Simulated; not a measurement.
Total energies of C₃₀H₃₄, a nanocrystal cut from hexagonal diamond from the program at PBE0-D4/def2-SVP, gas phase (1 Eh = 27.2114 eV = 2625.5 kJ/mol). The reference geometry is relaxed at PBE-D4/def2-SVP.

```xyz
64

C    -0.348    1.669   -2.526
C     0.268    0.263   -2.518
C     2.210    1.802   -1.841
C     1.789    0.353   -2.128
C    -2.008   -0.734   -1.872
C    -0.493   -0.649   -1.512
C     0.153   -2.065   -1.481
C     2.030   -0.487   -0.867
C     1.674   -1.961   -1.097
C    -0.577   -2.956   -0.467
C     1.985   -2.748    0.185
C    -0.210    2.275   -1.122
C     1.310    2.367   -0.731
C    -2.489    1.288   -0.470
C    -2.869   -0.180   -0.724
C    -0.982    1.407   -0.087
C    -0.349   -0.022   -0.088
C     1.544    1.557    0.550
C     1.185    0.075    0.299
C    -2.603   -1.000    0.550
C    -1.098   -0.919    0.949
C    -0.439   -2.330    0.928
C     1.429   -0.756    1.580
C     1.082   -2.226    1.314
C    -0.815    2.005    1.341
C     0.709    2.098    1.717
C    -1.550    1.132    2.368
C    -0.928   -0.272    2.355
C     1.028    1.273    2.974
C     0.596   -0.181    2.732
H     0.149    2.311   -3.281
H    -1.409    1.632   -2.837
H     0.169   -0.193   -3.527
H     2.161    2.425   -2.756
H     3.270    1.824   -1.508
H     2.407   -0.061   -2.952
H    -2.222   -0.173   -2.805
H    -2.301   -1.782   -2.089
H     0.055   -2.502   -2.499
H     3.105   -0.414   -0.585
H     2.294   -2.348   -1.934
H    -1.643   -3.075   -0.741
H    -0.163   -3.984   -0.478
H     1.851   -3.837    0.033
H     3.051   -2.602    0.463
H    -0.660    3.292   -1.110
H     1.578    3.426   -0.534
H    -2.714    1.895   -1.371
H    -3.132    1.708    0.332
H    -3.944   -0.248   -0.996
H     2.623    1.613    0.821
H    -2.909   -2.054    0.388
H    -3.247   -0.632    1.374
H    -0.970   -2.960    1.674
H     2.509   -0.681    1.843
H     1.269   -2.807    2.242
H    -1.260    3.024    1.333
H     0.983    3.160    1.886
H    -2.632    1.085    2.144
H    -1.486    1.579    3.380
H    -1.455   -0.920    3.089
H     2.120    1.309    3.176
H     0.535    1.697    3.871
H     0.788   -0.786    3.644
```

| state | geometry | energy (Eh) |
| --- | --- | --- |
| charge 0 singlet | reference | -1161.72812 |
| charge 1 doublet | reference | -1161.44180 |
| charge -1 doublet | reference | -1161.65076 |
| free C atom (triplet) | – | -37.76066 |
| free H atom (doublet) | – | -0.50029 |

Single mean-field runs in def2-SVP are fitted with def2-universal-jkfit.

Q: Work out the vertical ionisation energy to the doublet.

A: E(charge 1 doublet) − E(charge 0 singlet) = -1161.44180 − (-1161.72812) = 0.28632 Eh = 7.79 eV. For comparison, −ε of the highest occupied level is 6.46 eV at this level, 1.33 eV less.

Q: Work out the vertical electron affinity, to the doublet.

A: E(charge 0 singlet) − E(charge -1 doublet) = -1161.72812 − (-1161.65076) = -0.07736 Eh = -2.11 eV; negative, so the extra electron isn't bound. The basis lacks diffuse functions, which makes affinities too small.

Q: Give the fundamental gap IE − EA, the Mulliken electronegativity (IE + EA)/2 and the hardness (IE − EA)/2.

A: From the values in Eh: IE − EA = 0.28632 − (-0.07736) = 0.36368 Eh = 9.90 eV; (IE + EA)/2 = 2.84 eV; (IE − EA)/2 = 4.95 eV. The HOMO–LUMO gap of the same run is 7.62 eV, 2.28 eV smaller than the fundamental gap.

Q: What is the binding energy per atom against free atoms?

A: Atoms: 30 × (-37.76066) + 34 × (-0.50029) = -1149.82966 Eh. Binding: -1149.82966 − (-1161.72812) = 11.89846 Eh = 323.77 eV, or 5.06 eV for each of 64 atoms (no zero-point energy, no counterpoise term).

At PBE0-D4/def2-SVP the highest occupied level of the charge -1 doublet lies above zero (up to 3.25 eV). By energy differences it is unbound by 2.11 eV (vertical, to the charge 0 singlet, at PBE0-D4/def2-SVP) and held by the finite basis.

Cost: 3 timed runs behind this (PBE0-D4/def2-SVP single point; inputs of 64 atoms) took 7 to 19 s of wall time each, on one NVIDIA H100 GPU, with 2 threads of AMD EPYC 7R13. Launch command: `dft run in.yaml --threads 2 --pin off --events-out ev --progress --plain --max-ram 32768MiB --backend cuda --devices 0, --max-vram 18GiB`. The hosts and some GPUs were shared, and the program was a development build.
